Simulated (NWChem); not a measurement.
# C₂H₆BF₃O; SMILES of its parts COC.FB(F)F

```xyz
13

B      0.0000    -0.8473     0.0000
F      1.3571    -0.8785     0.0000
F     -0.5867    -1.2544     1.1479
F     -0.5867    -1.2544    -1.1479
C      0.0191     1.4993     1.1981
O     -0.3320     0.8152     0.0000
C      0.0191     1.4993    -1.1981
H      1.1107     1.6322     1.2570
H     -0.3301     0.8748     2.0267
H     -0.4892     2.4740     1.2143
H     -0.4892     2.4740    -1.2143
H      1.1107     1.6322    -1.2570
H     -0.3301     0.8748    -2.0267
```
Atoms are numbered in this order, from 1.

Results from NWChem. Pople sets run with spherical d functions. All runs use the structure optimised with PBE0/def2-SVP. Vzz is the largest principal value of the second derivative of the potential at the nucleus (NWChem prints the opposite sign); η is the asymmetry. Non-relativistic.

For level Hartree-Fock/6-31G*:

```
Item           Value
-------------  -----
Vzz B1 (a.u.)  0.187
```

**Question.** Estimate the same quantities for level PBE0/6-31G*.

**Answer.** 
- Vzz B1 (a.u.): 0.163
